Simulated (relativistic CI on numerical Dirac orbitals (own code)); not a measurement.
## Forbidden transitions in Db24+

Method of calculation: Dirac-Coulomb-Breit CI, separate exchange-only KLI orbitals for each configuration, a model potential for QED, unscaled Slater integrals (own radial code, finite nucleus).

CI space (outside the closed core [Kr] 4d10 4f14 5s2): 5p⁶5d¹⁰5f6s², 5p⁶5d¹⁰5f²6s, 5p⁶5d¹⁰5f6s6p, 5p⁶5d¹⁰6s²6p, 5p⁶5d¹⁰5f6s6d, 5p⁶5d¹⁰6s²5g, 5p⁶5d¹⁰6s6p², 5p⁶5d⁹5f²6s², 5p⁶5d¹⁰5f²6d, 5p⁶5d¹⁰5f6s6f, 5p⁶5d¹⁰5f²5g, 5p⁶5d¹⁰6s²6d, 5p⁶5d¹⁰5f6p6d, 5p⁶5d¹⁰5f6s5g, 5p⁶5d¹⁰5f6s6g, 5p⁶5d¹⁰5f5g6p, 5p⁶5d⁹5f6s²5g, 5p⁶5d¹⁰6s²7s, 5p⁶5d¹⁰5f6s7s, 5p⁶5d¹⁰6s²6f, 5p⁶5d¹⁰6s6p6f, 5p⁶5d¹⁰6s6d², 5p⁵5d¹⁰5f²6s², 5p⁶5d¹⁰5f³, 5p⁶5d⁹5f⁴, 5p⁶5d¹⁰5f²6p, 5p⁶5d⁹5f³6p, 5p⁶5d¹⁰5f6p², 5p⁶5d¹⁰6p³, 5p⁶5d¹⁰5g6p², 5p⁶5d⁹5f²6p², 5p⁶5d¹⁰6s6p6d, 5p⁶5d¹⁰6p²6d, 5p⁶5d¹⁰6p6d², 5p⁶5d¹⁰6s5g6p, 5p⁶5d¹⁰5g6p6d. Double excitations out of closed p, d and f shells are left out; levels of such configurations are missing from the list, as are those of other unlisted configurations, and high levels can miss mixing partners. Some configurations lack a partner that the ground configuration has and come out too high, among them 5p⁶5d⁹5f6s²5g, 5p⁶5d¹⁰6s²7s, 5p⁶5d¹⁰6s²6f, 5p⁵5d¹⁰5f²6s².

| λ vac (nm) | Lower | Upper | Type | A (s⁻¹) | log gf |
| --- | --- | --- | --- | --- | --- |
| 14.770 | 5p⁶5d¹⁰5f²6s ⁴F3/2 [4] | 5p⁶5d¹⁰5f6s6p ⁴D1/2 [108] | E2 | 3.00e+05 | -5.71 |
| 14.910 | 5p⁶5d¹⁰5f²6s ⁴F5/2 [6] | 5p⁶5d¹⁰5f6s6p ⁴D1/2 [108] | E2 | 3.20e+05 | -5.67 |
| 15.192 | 5p⁶5d¹⁰5f²6s ⁴H13/2 [15] | 5p⁶5d¹⁰5f6s6p ⁴G11/2 [112] | E2 | 7.18e+05 | -4.53 |
| 15.738 | 5p⁶5d¹⁰5f²6s ²F5/2 [11] | 5p⁶5d¹⁰5f6s6p ⁴D1/2 [108] | E2 | 3.08e+05 | -5.64 |
| 15.977 | 5p⁶5d¹⁰5f²6s ⁴H13/2 [15] | 5p⁶5d¹⁰5f6s6p ⁴G9/2 [107] | E2 | 8.26e+05 | -4.50 |
| 15.991 | 5p⁶5d¹⁰5f²6s ²I13/2 [24] | 5p⁶5d¹⁰5f6s6p ⁴G11/2 [112] | E2 | 1.94e+05 | -5.05 |
| 16.185 | 5p⁶5d¹⁰5f²6s ⁴P3/2 [17] | 5p⁶5d¹⁰5f6s6p ⁴D1/2 [108] | E2 | 6.38e+05 | -5.30 |
| 23.364 | 5p⁶5d¹⁰5f6s6p ⁴G5/2 [69] | 5p⁶5d¹⁰5f6s6p ⁴D1/2 [108] | E2 | 2.52e+05 | -5.38 |
| 24.635 | 5p⁶5d¹⁰5f6s6p ⁴G7/2 [70] | 5p⁶5d¹⁰5f6s6p ⁴G9/2 [107] | M1 | 4.90e+05 | -4.35 |
| 24.875 | 5p⁶5d¹⁰5f6s6p ⁴F3/2 [71] | 5p⁶5d¹⁰5f6s6p ⁴D1/2 [108] | M1 | 5.31e+05 | -5.01 |
| 25.486 | 5p⁶5d¹⁰5f6s6p ²G9/2 [74] | 5p⁶5d¹⁰5f6s6p ⁴G11/2 [112] | M1 | 5.30e+05 | -4.21 |
| 123.99 | 5p⁶5d¹⁰5f²6s ⁴P3/2 [19] | 5p⁶5d¹⁰5f²6s ²S1/2 [48] | M1 | 2.06e+03 | -6.02 |
| 170.53 | 5p⁶5d¹⁰5f²6s ⁴H9/2 [8] | 5p⁶5d¹⁰5f²6s ²I11/2 [27] | M1 | 9.11e+02 | -5.32 |
| 172.72 | 5p⁶5d¹⁰5f²6s ⁴H7/2 [2] | 5p⁶5d¹⁰5f²6s ²G7/2 [13] | M1 | 3.60e+02 | -5.89 |
| 179.87 | 5p⁶5d¹⁰5f²6s ⁴H11/2 [7] | 5p⁶5d¹⁰5f²6s ²I13/2 [24] | M1 | 1.00e+03 | -5.17 |
| 181.39 | 5p⁶5d¹⁰5f³ ²K°15/2 [35] | 5p⁶5d¹⁰5f³ ²L°17/2 [56] | M1 | 5.02e+02 | -5.35 |
| 181.96 | 5p⁶5d¹⁰5f²6s ⁴F7/2 [9] | 5p⁶5d¹⁰5f²6s ²F7/2 [26] | M1 | 4.46e+02 | -5.75 |
| 186.42 | 5p⁶5d¹⁰5f²6s ⁴H7/2 [2] | 5p⁶5d¹⁰5f²6s ²H9/2 [10] | M1 | 5.34e+02 | -5.56 |
| 191.45 | 5p⁶5d¹⁰5f²6s ⁴F5/2 [6] | 5p⁶5d¹⁰5f²6s ⁴P5/2 [16] | M1 | 6.89e+02 | -5.64 |
| 202.02 | 5p⁶5d¹⁰5f²6s ²H9/2 [10] | 5p⁶5d¹⁰5f²6s ²I11/2 [27] | M1 | 5.45e+02 | -5.40 |
| 208.13 | 5p⁶5d¹⁰5f³ ⁴I°11/2 [22] | 5p⁶5d¹⁰5f³ ²K°13/2 [41] | M1 | 1.87e+03 | -4.77 |
| 219.25 | 5p⁶5d¹⁰5f²6s ⁴H9/2 [3] | 5p⁶5d¹⁰5f²6s ²H9/2 [10] | M1 | 3.37e+02 | -5.61 |
| 222.21 | 5p⁶5d¹⁰5f²6s ²F5/2 [11] | 5p⁶5d¹⁰5f²6s ²F7/2 [26] | M1 | 7.95e+02 | -5.33 |
| 224.71 | 5p⁶5d¹⁰5f²6s ⁴H7/2 [2] | 5p⁶5d¹⁰5f²6s ⁴H9/2 [8] | M1 | 8.57e+02 | -5.19 |
| 237.89 | 5p⁶5d¹⁰5f³ ⁴I°13/2 [29] | 5p⁶5d¹⁰5f³ ²L°15/2 [45] | M1 | 6.32e+02 | -5.07 |
| 242.32 | 5p⁶5d¹⁰5f6s² ²F°5/2 [1] | 5p⁶5d¹⁰5f6s² ²F°7/2 [5] | M1 | 8.10e+02 | -5.24 |
| 299.34 | 5p⁶5d¹⁰5f³ ⁴I°9/2 [14] | 5p⁶5d¹⁰5f³ ⁴I°11/2 [22] | M1 | 1.22e+03 | -4.71 |
| 306.43 | 5p⁶5d¹⁰5f²6s ⁴H9/2 [3] | 5p⁶5d¹⁰5f²6s ⁴H11/2 [7] | M1 | 1.01e+03 | -4.77 |
| 394.76 | 5p⁶5d¹⁰5f²6s ⁴F5/2 [6] | 5p⁶5d¹⁰5f²6s ⁴F7/2 [9] | M1 | 3.52e+02 | -5.18 |
| 441.01 | 5p⁶5d¹⁰5f²6s ⁴H11/2 [7] | 5p⁶5d¹⁰5f²6s ⁴H13/2 [15] | M1 | 2.56e+02 | -4.98 |

Terms are leading LS components. Brackets give the number of a level in order of energy, since labels repeat. The list gives strong lines, with weight on those to low levels, among the lowest 400 of 6425 levels, so that lines to higher ones, which can be the strongest, are missing. Levels whose partners in the same complex of configurations lie outside the list can be far off, and so can their lines. Rates are taken at the computed energies, electric ones in the length gauge.

At this charge transitions that keep the count of f electrons are usually good to a few per cent. Terms inside the open d or f shell come out 10 to 20 % too wide with unscaled integrals. Levels that differ in their count of f electrons can be misplaced by several ten thousand cm⁻¹, since the correlation energy of f electrons is missing or only estimated; rates across such gaps can be off by orders of magnitude.

LS names give the leading component of a level, which can be under half, so a name can repeat, a term be missing and a line seem to break the LS rules.

The calculation behind this needed 8 s of wall time on one thread of Intel Xeon 6975P-C (Granite Rapids). The host was shared with other jobs, which can slow a run.
